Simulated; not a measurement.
# Ligand exchange: CH6O3Si + C2H7AlO2 → CH6O4Si + C2H7AlO

Gas-phase species: CH6O3Si `CO[SiH](O)O`, singlet; C2H7AlO2 `C[CH2][Al]([OH])[OH]`, singlet; CH6O4Si `CO[Si](O)(O)O`, singlet; C2H7AlO `C[CH2][AlH][OH]`, singlet. The partners trade H for OH: Si–H and Al–OH bonds give way to Si–OH and Al–H.

Shapes, held fixed at every level: PBE0-D4/def2-TZVP. Flexible molecules stand in one conformer, not always the lowest. Programs: an electronic-structure code. The zero-point and thermal change to 298 K, harmonic and unscaled (PBE0-D4/def2-TZVP), is -3.2 kJ/mol.

```csv
level,kind,ΔH(298 K) (kJ/mol),less CCSD(T)/CBS estimate
HF/def2-TZVPP,Hartree–Fock,+22.3,-6.1
B3LYP-D4/def2-TZVPP,global hybrid,+28.8,+0.4
PBE0-D4/def2-TZVPP,global hybrid,+25.4,-3.0
r2SCAN0-D4/def2-TZVPP,global hybrid,+24.3,-4.1
wB97M-V/def2-TZVPP,range-separated hybrid,+25.3,-3.1
CCSD/def2-SVP,coupled cluster or CI,+34.7,+6.3
CCSD/def2-TZVPP,coupled cluster or CI,+27.4,-1.0
CCSD(T)/CBS estimate,coupled cluster or CI,+28.4,0.0
```

The highest level, CCSD(T)/CBS estimate, gives ΔH(298 K) = +28.4 kJ/mol; the levels span +22.3 to +34.7. The column of differences is taken from that level and isn't an error. No measured value is set beside it here. The CBS estimate extrapolates MP2 from def2-TZVPP and def2-QZVPP and adds CCSD(T) − MP2 in the triple-zeta set, cores frozen.

Time and hardware: 32 timed runs behind this (inputs of 11 to 12 atoms) took 2.2 s to 6 min of wall time each (median 8.8 s), on 2 to 4 threads of Arm Neoverse V1 or Arm Neoverse V2 (where recorded). Some hosts were shared, and the program was a development build.
